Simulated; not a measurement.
Values are calculated unless marked as measured or tabulated.
All-electron atom: Am3+ in [Xe] 4f14 5d10 5f6 6s1.5 6p6 6d0.5 (fractional occupations, a model configuration).

Code: a radial shooting solver on a logarithmic mesh with Libxc functionals. Model: Dirac Kohn-Sham, PW91, spin-unpolarised, spherical densities, finite nucleus; open shells fill j = l - 1/2 first; Fermi nuclear charge, rms radius 5.9048 fm.

Energy parts (hartree):
total: -30496.1213
kinetic: 37959.7248
electron-nucleus: -79176.0577
Hartree: 11229.8513
exchange-correlation: -509.6397

Orbitals (lengths in bohr, moments of r in powers of bohr; r(90%) holds 90 % of the orbital's charge):
orbital	occ.	eigenvalue (hartree)	r(90%)	<r^4>	small-component weight
1s1/2	2	-4597.905	0.0242	1.652e-07	1.37e-01
2s1/2	2	-870.2192	0.0853	0.00002204	3.26e-02
2p1/2	2	-841.2047	0.0737	0.00001244	3.28e-02
2p3/2	4	-676.0126	0.0878	0.00002483	2.73e-02
3s1/2	2	-222.7159	0.207	0.0007823	1.12e-02
3p1/2	2	-209.2459	0.199	0.0006579	1.12e-02
3p3/2	4	-170.8651	0.226	0.001087	9.60e-03
3d3/2	4	-149.3540	0.201	0.0006823	9.50e-03
3d5/2	6	-141.7076	0.209	0.0007863	9.10e-03
4s1/2	2	-58.56951	0.435	0.01561	4.13e-03
4p1/2	2	-52.38916	0.437	0.01573	4.03e-03
4p3/2	4	-42.21973	0.489	0.02473	3.41e-03
4d3/2	4	-32.34179	0.495	0.02545	3.20e-03
4d5/2	6	-30.49092	0.510	0.02877	3.05e-03
4f5/2	6	-17.48928	0.512	0.02899	2.71e-03
4f7/2	8	-16.99366	0.519	0.03075	2.65e-03
5s1/2	2	-13.98067	0.884	0.2704	1.37e-03
5p1/2	2	-11.51274	0.923	0.3192	1.27e-03
5p3/2	4	-9.01001	1.04	0.5064	1.05e-03
5d3/2	4	-5.37563	1.17	0.8244	8.52e-04
5d5/2	6	-5.00179	1.21	0.9451	8.04e-04
6s1/2	1.5	-2.88745	1.94	6.228	3.40e-04
6p1/2	2	-2.15116	2.17	9.645	2.77e-04
6p3/2	4	-1.72663	2.49	16.65	2.11e-04
5f5/2	6	-1.15521	1.94	6.399	4.02e-04
5f7/2	0	-1.10772	1.99	7.155	3.84e-04
6d3/2	0.5	-0.89135	3.50	62.96	1.10e-04
6d5/2	0	-0.85520	3.63	72.72	1.02e-04

The highest occupied level is 6d3/2 at -24.255 eV. The configuration is held as typed, so some empty levels lie below it. The density falls to 0.001 e/bohr^3 at r = 3.62 bohr. Summed over all electrons, <r^2> = 52.18 bohr^2, which gives a Langevin (diamagnetic) susceptibility term of -41.3 x 10^-6 cm^3/mol.

Cost: the calculation behind this took 0.31 s on one thread of Intel Xeon Platinum 8259CL. The host was shared with other jobs.
